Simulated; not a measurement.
One change: `NC#C[SiH3]` becomes `CC#C[SiH3]`.

PBE0-D4/def2-TZVP geometries, multiplicity 1. Each molecule was computed in one conformer, which needn't be the lowest.

```json
{"property": "LUMO energy (B3LYP/def2-TZVPP) / eV", "`NC#C[SiH3]`": "0.02"}
{"property": "LUMO energy (PBE/def2-TZVPP) / eV", "`NC#C[SiH3]`": "-0.73"}
{"property": "HOMO energy (B3LYP/def2-TZVPP) / eV", "`NC#C[SiH3]`": "-6.41"}
{"property": "HOMO–LUMO gap (PBE/def2-TZVPP) / eV", "`NC#C[SiH3]`": "4.71"}
{"property": "HOMO–LUMO gap (PBE0/def2-TZVPP) / eV", "`NC#C[SiH3]`": "6.85"}
{"property": "HOMO energy (PBE/def2-TZVPP) / eV", "`NC#C[SiH3]`": "-5.44"}
```

(1) Give the same properties after the change, and the shifts. (Best estimate.)

Results:

(1) The program gave:
```csv
property,`CC#C[SiH3]`,shift
LUMO energy (B3LYP/def2-TZVPP) / eV,0.04,0.02
LUMO energy (PBE/def2-TZVPP) / eV,-0.69,0.04
HOMO energy (B3LYP/def2-TZVPP) / eV,-7.49,-1.08
HOMO–LUMO gap (PBE/def2-TZVPP) / eV,5.85,1.14
HOMO–LUMO gap (PBE0/def2-TZVPP) / eV,7.97,1.12
HOMO energy (PBE/def2-TZVPP) / eV,-6.54,-1.10
```

B3LYP here is the variant with VWN-RPA as its local correlation; programs differ in this.

Positive LUMOs are unbound, so they and the gaps depend on the basis.

Wall times of runs on species here (9 to 10 atoms): PBE0-D4/def2-TZVPP single point (2 runs), 2.8 to 3.3 s each; PBE0-D4/def2-TZVP relaxation (2 runs), 18 to 24 s each; PBE0-D4/def2-TZVP vibrational analysis (2 runs), 2 to 2.7 min each. They ran on 2 threads of Arm Neoverse V1. The hosts were shared with other jobs. The program was a development build.
